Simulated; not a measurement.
A set of 12 reactions (ligand exchange), with CCSD(T)/CBS values in kJ/mol:

```csv
reaction,ΔE
`[F][Al]([F])[I]` + `CCO` → `CC[O][Al]([F])[F]` + HI,16.3
`N=[C]([AlH2])[SiH3]` + `[NH2][AlH2]` → `[AlH2][NH][AlH2]` + `N=C[SiH3]`,-107.3
`BCC(C)C` + `C[Si](O)(O)O` → `BO[Si](C)(O)O` + `CC(C)C`,-136.9
`[SiH3]C[SiH2]C=S` + CH₃OH → `CO[SiH2]C[SiH3]` + `C=S`,-90.2
`O=C=[N][Ga]([Cl])[Cl]` + `CC(C)N` → `CC(C)[NH][Ga]([Cl])[Cl]` + `N=C=O`,19.8
`O[Si](F)(Cl)Cl` + `C=N` → `C=N[Si](O)(F)Cl` + HCl,43.1
`C[O][Ga]([NH2])[NH2]` + HCl → `C[O][Ga]([NH2])[Cl]` + NH₃,-88.8
`[F][Ge]([SiH3])([SH])[Cl]` + `BCO` → `BCO[SiH3]` + `[F][GeH]([SH])[Cl]`,-60.3
`[CH3][Zr]([OH])([I])[I]` + CH₃OH → `C[O][Zr]([CH3])([I])[I]` + H₂O,-21.7
`C=C(F)B[SiH3]` + H–F → `FB[SiH3]` + `C=CF`,-99.9
`[AlH2][S]BS` + `NCS` → `[AlH2][NH]CS` + `SBS`,-1.6
`CO[Si](N)(F)[SiH3]` + `[OH][MgH]` → `[MgH][O][SiH3]` + `CO[SiH](N)F`,-131.5
```

Computed with an electronic-structure code on PBE0-D4/def2-TZVP structures; ΔE is electronic, products minus reactants. CCSD(T)/CBS adds triple-zeta CCSD(T) − MP2 to the extrapolated MP2 energy (def2 sets, frozen cores). This one scheme is used for every species. DFT in def2-TZVPP. B3LYP here is the variant with VWN-RPA as its local correlation; programs differ in this. def2 core potentials past Kr. For Ga, Ge, I, Mg, Zr outer-core shells are correlated without core-valence functions, which leaves a few kJ/mol of doubt a bond. Scalar relativity is left out up to krypton. Each species was taken in one conformer, which may not be the lowest. Close contacts that the SMILES don't draw, and that count in the energies: O···B 1.68 Å in `BCO`.

(1) Give the mean, mean absolute and largest difference (level minus CCSD(T)/CBS, kJ/mol) for: PBE0-D4, B3LYP-D4, ωB97X-V, B2PLYP, PBE, PBE0, B3LYP, MP2/def2-TZVPP, CCSD/def2-TZVPP, CCSD(T)/def2-TZVPP, HF/def2-QZVPP, MP2/def2-QZVPP, SCS-MP2/def2-QZVPP, MP2/CBS(def2). (An estimate is asked.)

The largest T1 diagnostic in the set is 0.018, for `N=C=O` (customary mark 0.02).

CCSD(T)/CBS is a level of theory with its own doubt, and the functionals carry their triple-zeta basis error, so these figures describe this set and don't rank the functionals.

Answers

(1) The calculation gave: 
```
             level   mean  mean absolute  largest
           PBE0-D4    4.8            6.1     18.8
          B3LYP-D4   -2.7            4.4    -10.0
           ωB97X-V   -0.9            3.8    -10.2
            B2PLYP   -4.2            5.6    -11.5
               PBE    6.2            8.2     25.7
              PBE0    4.2            6.4     14.9
             B3LYP   -3.9            6.2    -15.8
    MP2/def2-TZVPP   -2.2            2.7     -8.5
   CCSD/def2-TZVPP   -3.6            5.1     -8.2
CCSD(T)/def2-TZVPP   -2.1            2.8     -7.1
     HF/def2-QZVPP  -13.2           19.3    -59.3
    MP2/def2-QZVPP   -1.3            2.1     -8.3
SCS-MP2/def2-QZVPP   -4.0            4.7    -13.5
     MP2/CBS(def2)   -0.2            2.3     -6.5
```

Wall-clock times of runs on species here (2 to 16 atoms): PBE0-D4/def2-TZVPP single point (46 runs), 0.15 to 13 s each on 2 to 4 threads, plus one NVIDIA H100 GPU for 6 of the runs; B3LYP-D4/def2-TZVPP single point (46 runs), 0.25 to 20 s each on 2 to 4 threads, plus one NVIDIA H100 GPU for 6 of the runs; CCSD(T)/def2-QZVPP single point (11 runs), 0.75 to 87 s each on 2 to 4 threads; MP2/def2-QZVPP single point (35 runs), 3.8 to 75 s each on 2 to 4 threads, plus one NVIDIA H100 GPU for 7 of the runs; CCSD(T)/def2-TZVPP single point (46 runs), 0.25 s to 16 min each on 2 to 4 threads, plus one NVIDIA H100 GPU for 8 of the runs; PBE0-D4/def2-TZVP vibrational analysis (40 runs), 0.8 s to 8.5 min each on 2 to 4 threads, plus one NVIDIA H100 GPU for 2 of the runs. They ran on various AMD EPYC, Arm Neoverse and Intel Xeon processors (where recorded). Some hosts and some GPUs were shared, and the program was a development build.
